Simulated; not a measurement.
The numbers below are computed, except where a source is named.
Trend from Ac to Lr: ionisation energy by Delta-SCF between NIST ground configurations, and size. Level of theory: Dirac Kohn-Sham, PBEsol, spin-unpolarised, spherical densities, point nucleus; open shells fill j = l - 1/2 first (a radial shooting solver on a logarithmic mesh with Libxc functionals).

\begin{tabular}{lrrrrrrrr}
species & configuration & IE (eV) & NIST (eV) & kind & -e(HOMO) (eV) & outermost & <r> outermost (bohr) & r at 0.001 e/bohr^3 (bohr) \\ \hline
Ac & [Rn] 6d1 7s2 & 5.365 & 5.380 & exp. & 2.426 (6d3/2) & 7s1/2 & 4.34 & 5.53 \\
Th & [Rn] 6d2 7s2 & 6.458 & 6.307 & exp. & 3.278 (6d3/2) & 7s1/2 & 4.07 & 5.45 \\
Pa & [Rn] 5f2 6d1 7s2 & 5.664 & 5.9 & semi-emp. & 2.399 (5f5/2) & 7s1/2 & 4.14 & 5.41 \\
U & [Rn] 5f3 6d1 7s2 & 5.697 & 6.194 & exp. & 2.543 (6d3/2) & 7s1/2 & 4.07 & 5.36 \\
Np & [Rn] 5f4 6d1 7s2 & 6.787 & 6.266 & exp. & 2.490 (6d3/2) & 7s1/2 & 4.00 & 5.31 \\
Pu & [Rn] 5f6 7s2 & 6.339 & 6.026 & exp. & 2.097 (5f5/2) & 7s1/2 & 4.12 & 5.24 \\
Am & [Rn] 5f7 7s2 & 6.413 & 5.974 & exp. & 1.646 (5f7/2) & 7s1/2 & 4.06 & 5.19 \\
Cm & [Rn] 5f7 6d1 7s2 & 5.566 & 5.992 & exp. & 2.261 (6d3/2) & 7s1/2 & 3.83 & 5.20 \\
Bk & [Rn] 5f9 7s2 & 6.558 & 6.198 & exp. & 2.630 (5f7/2) & 7s1/2 & 3.97 & 5.11 \\
Cf & [Rn] 5f10 7s2 & 6.630 & 6.282 & exp. & 3.080 (5f7/2) & 7s1/2 & 3.92 & 5.08 \\
Es & [Rn] 5f11 7s2 & 6.703 & 6.368 & exp. & 3.503 (5f7/2) & 7s1/2 & 3.87 & 5.04 \\
Fm & [Rn] 5f12 7s2 & 6.778 & 6.5 & semi-emp. & 3.899 (5f7/2) & 7s1/2 & 3.83 & 5.01 \\
Md & [Rn] 5f13 7s2 & 6.855 & 6.6 & semi-emp. & 4.136 (7s1/2) & 7s1/2 & 3.78 & 4.98 \\
No & [Rn] 5f14 7s2 & 6.933 & 6.626 & exp. & 4.179 (7s1/2) & 7s1/2 & 3.74 & 4.95 \\
Lr & [Rn] 5f14 7s2 7p1 & 4.714 & 4.96 & exp. & 2.388 (7p1/2) & 7p1/2 & 4.45 & 5.21 \\
\end{tabular}

Reference values: NIST Atomic Spectra Database (exp. = measured, semi-emp. = semi-empirical, theory = theoretical value adopted there). Spin polarisation and multiplet splitting are left out, so open shells lie too high by an amount that depends on their filling.

Beside tabulated values, note that spin-unpolarised runs miss the spin-polarisation part of the exchange energy of open shells.

Run times: 30 timed runs behind this needed 0.22 to 0.27 s of wall time each (median 0.25 s), on one thread (processor not recorded).
